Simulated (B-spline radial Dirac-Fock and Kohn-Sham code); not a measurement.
**Core and valence levels of Cm⁴⁺**

System: Cm⁴⁺, configuration [Rn] 5f6; nuclear rms radius 5.8153 fm (A = 247).

The computed values come from a radial finite-basis atomic code: ΔSCF Dirac-Fock with Breit, self-energy and vacuum polarisation, finite nucleus, configuration average. Correlation and solid-state effects are left out. Energies are counted from the vacuum level.

All terms are in eV, carry their sign (relaxation lowers the binding energy) and add up to the binding energy; ⟨r⟩ is the mean radius of the orbital in the initial state.

```tsv
subshell	−ε (Koopmans)	relaxation	Breit	QED	binding energy	⟨r⟩ (bohr)
1s	129246.1	-108.12	-557.45	-298.46	128282.0	0.013
2s	24770.8	-64.51	-70.72	-50.79	24584.7	0.053
2p1/2	23897.8	-70.66	-117.15	-5.05	23704.9	0.043
2p3/2	19153.5	-63.69	-60.34	-6.87	19022.6	0.053
3s	6461.4	-36.58	-14.22	-11.93	6398.6	0.138
3p1/2	6063.8	-38.30	-23.96	-1.55	6000.0	0.129
3p3/2	4947.8	-34.45	-11.49	-1.87	4900.0	0.148
3d3/2	4328.1	-38.34	-10.37	0.80	4280.2	0.128
3d5/2	4108.9	-37.10	-6.85	0.27	4065.2	0.134
4s	1768.2	-17.09	-3.33	-3.21	1744.6	0.298
4p1/2	1585.4	-17.31	-5.74	-0.34	1562.0	0.296
4p3/2	1284.6	-15.30	-2.33	-0.44	1266.5	0.332
4d3/2	994.5	-15.68	-1.77	0.24	977.3	0.328
4d5/2	939.7	-15.10	-0.91	0.11	923.8	0.338
4f5/2	557.2	-16.12	-0.07	0.23	541.3	0.324
4f7/2	542.6	-15.81	0.32	0.18	527.3	0.330
5s	450.4	-6.75	-0.75	-0.81	442.1	0.618
5p1/2	374.6	-6.46	-1.27	-0.06	366.8	0.639
5p3/2	300.1	-5.41	-0.42	-0.08	294.2	0.715
5d3/2	185.7	-4.65	-0.22	0.07	180.9	0.790
5d5/2	174.3	-4.36	-0.04	0.04	169.9	0.817
5f	53.48	-2.31	0.12	0.04	51.33	1.147
6s	105.8	-1.18	-0.15	-0.17	104.3	1.344
6p1/2	80.21	-1.03	-0.22	-0.01	78.95	1.463
6p3/2	66.01	-0.68	-0.06	-0.01	65.26	1.664
```

For the deepest level, K (1s), the Breit terms make up -0.435 % of the binding energy, QED -0.233 % and orbital relaxation -0.084 %.

Spin-orbit splittings: 2p 4682.3 eV, 3p 1099.9 eV, 3d 215.0 eV, 4p 295.5 eV, 4d 53.54 eV, 4f 13.97 eV, 5p 72.61 eV, 5d 11.01 eV.

Going to the tabulated ground configuration of the next ion removes an electron from O6,7 (5f), computed at 51.33 eV. NIST lists 51 ± 1.9 eV as the ionisation energy of this species (theoretical), -0.33 eV from the computed value, within the stated uncertainty.
